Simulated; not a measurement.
Results of a calculation; reference values are marked as such.
Lu10+, 61 electrons, occupied as [Kr] 4d10 4f(5/2: 5, 7/2: 5) 5s2 5p(1/2: 2, 3/2: 1) (not the ground configuration).

Level of theory: Dirac Kohn-Sham, relativistic LDA (MacDonald-Vosko exchange, VWN5 correlation), spin-unpolarised, spherical densities, finite nucleus; Fermi nuclear charge, rms radius 5.37 fm (a radial shooting solver on a logarithmic mesh with Libxc functionals).

Energy parts (hartree):
| part | energy |
|---|---|
| total | -14512.5381 |
| kinetic | 16118.4576 |
| electron-nucleus | -35631.8813 |
| Hartree | 5259.1168 |
| exchange-correlation | -258.2312 |

Orbitals (lengths in bohr, moments of r in powers of bohr; r(90%) holds 90 % of the orbital's charge):
orbital	occ.	eigenvalue (hartree)	<r>	r(90%)	small-component weight
1s1/2	2	-2311.994	0.01941	0.0353	7.06e-02
2s1/2	2	-399.9270	0.08155	0.127	1.59e-02
2p1/2	2	-382.4729	0.06763	0.112	1.60e-02
2p3/2	4	-341.9172	0.07521	0.122	1.46e-02
3s1/2	2	-96.40454	0.2129	0.313	5.18e-03
3p1/2	2	-88.60120	0.2026	0.305	5.13e-03
3p3/2	4	-79.94446	0.2167	0.324	4.73e-03
3d3/2	4	-66.57433	0.1901	0.296	4.62e-03
3d5/2	6	-64.67457	0.1945	0.302	4.50e-03
4s1/2	2	-24.90619	0.4759	0.683	1.72e-03
4p1/2	2	-21.70541	0.4816	0.700	1.64e-03
4p3/2	4	-19.68125	0.5127	0.744	1.48e-03
4d3/2	4	-14.36820	0.5296	0.792	1.31e-03
4d5/2	6	-13.98835	0.5399	0.807	1.27e-03
5s1/2	2	-8.26132	1.042	1.47	4.73e-04
4f5/2	5	-7.34222	0.5955	0.959	9.36e-04
4f7/2	5	-7.27130	0.6015	0.968	9.21e-04
5p1/2	2	-7.18696	1.105	1.57	4.23e-04
5p3/2	1	-6.77373	1.165	1.65	3.90e-04

The highest occupied level is 5p3/2 at -184.32 eV. Summed over all electrons, <r^2> = 17.45 bohr^2, which gives a Langevin (diamagnetic) susceptibility term of -13.8 x 10^-6 cm^3/mol.

Cost: the calculation behind this took 0.14 s (wall time) on one thread (processor not recorded).
